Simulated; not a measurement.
A set of 12 reactions (redistribution), with CCSD(T)/CBS values in kJ/mol:

```
                                                                       reaction      ΔE
                    `C[SiH](Cl)Cl` + `NC[SiH2]P` → `C[SiH](Cl)CN` + `P[SiH2]Cl`     1.0
  `O=C=N[Si](F)(F)F` + `[Cl][GaH][Cl]` → `F[SiH](F)F` + `O=C=[N][Ga]([Cl])[Cl]`    26.8
               `N[Si](N)(F)Cl` + `[SiH3][TeH]` → `N[SiH](F)Cl` + `N[SiH2][TeH]`    25.4
      `C[SiH2][NH][AlH2]` + `B[SiH](C)Cl` → `C[SiH](Cl)[NH][AlH2]` + `B[SiH2]C`   -15.7
                    `C=C(C)[TeH]` + `B[SiH2]CCl` → `ClC[SiH2][TeH]` + `BC(=C)C`  -137.2
`[SiH3][SiH2]C[TeH]` + `O/C=C/[SiH2]O` → `O/C=C/[SiH2][SiH3]` + `O[SiH2]C[TeH]`     0.7
              `BS[SiH](C)Cl` + `C[SiH2]C1CC1` → `BC1CC1` + `C[SiH2]S[SiH](C)Cl`    -6.0
   `[CH3][Al]([F])[CH2]F` + `C[SiH](O)F` → `[CH3][Al]([OH])[F]` + `C[SiH](F)CF`   -34.2
                             `COB(Br)OC` + `[SH][Au]` → `COB(S)Br` + `C[O][Au]`   220.0
              `F[SiH]([SiH3])Cl` + `CBC=[Se]` → `CB[SiH]([SiH3])Cl` + `FC=[Se]`   232.2
                    `CB(N)[SiH2]C#N` + `FC[TeH]` → `CB(N)[TeH]` + `N#C[SiH2]CF`   -76.1
                   `C[SiH2][NH][AlH2]` + `B[SeH]` → `[AlH2][SeH]` + `BN[SiH2]C`   -67.0
```

Calculated with an electronic-structure code (gas phase, PBE0-D4/def2-TZVP geometries, no zero-point term in ΔE). CBS: MP2 limit from def2 TZ/QZ plus the TZ coupled-cluster correction, frozen cores. This one scheme is used for every species. Double bonds are as drawn, so ΔE can hold a change between cis and trans. DFT in def2-TZVPP. Elements past krypton have def2 core potentials. For Au, Br, Ga, Se, Te outer-core shells are correlated without core-valence functions, which leaves a few kJ/mol of doubt a bond. Scalar relativity is left out up to krypton. One conformer a species, not always the lowest. Close contacts that the SMILES don't draw, and that count in the energies: Cl···B 2.22 Å in `B[SiH2]CCl`.

Question: Give the mean, mean absolute and largest difference (level minus CCSD(T)/CBS, kJ/mol) for: PBE-D4, PBE0-D4, B2PLYP, PBE, r2SCAN, PBE0, HF/def2-TZVPP, SCS-MP2/def2-TZVPP, CCSD/def2-TZVPP, HF/def2-QZVPP, MP2/def2-QZVPP, SCS-MP2/def2-QZVPP, MP2/CBS(def2), CCSD/CBS(def2). (Best estimate.)

Answer: the program gave:
```csv
level,mean,mean absolute,largest
PBE-D4,-1.7,8.5,-29.1
PBE0-D4,-1.0,4.7,-22.1
B2PLYP,-1.1,2.4,-6.8
PBE,-1.8,8.8,-27.9
r2SCAN,-0.8,4.3,-15.7
PBE0,-1.0,4.7,-20.7
HF/def2-TZVPP,-2.8,9.5,-48.9
SCS-MP2/def2-TZVPP,-0.7,2.2,-7.5
CCSD/def2-TZVPP,-0.1,1.7,4.3
HF/def2-QZVPP,-2.5,9.8,-49.0
MP2/def2-QZVPP,0.2,3.4,10.0
SCS-MP2/def2-QZVPP,-0.6,2.6,6.1
MP2/CBS(def2),0.1,3.8,11.1
CCSD/CBS(def2),-0.1,2.1,-7.9
```

The largest T1 diagnostic in the set is 0.033, for `C[O][Au]` (customary mark 0.02).

CCSD(T)/CBS is a level of theory with its own doubt, and the functionals carry their triple-zeta basis error, so these figures describe this set and don't rank the functionals.

Wall-clock times of runs on species here (3 to 15 atoms): PBE-D4/def2-TZVPP single point (47 runs), 1.2 to 5.5 s each on 2 to 4 threads, plus one NVIDIA H100 GPU for 2 of the runs; MP2/def2-QZVPP single point (44 runs), 6.5 to 52 s each on 2 to 4 threads, plus one NVIDIA H100 GPU for 2 of the runs; PBE0-D4/def2-TZVP relaxation (47 runs), 7 to 86 s each on 2 to 4 threads, plus one NVIDIA H100 GPU for 2 of the runs; PBE0-D4/def2-TZVP vibrational analysis (30 runs), 16 s to 3.8 min each on 2 to 4 threads, plus one NVIDIA H100 GPU for one of the runs. They ran on various AMD EPYC, Arm Neoverse and Intel Xeon processors (where recorded). Some hosts and some GPUs were shared, so the times are rough. The program was a development build.
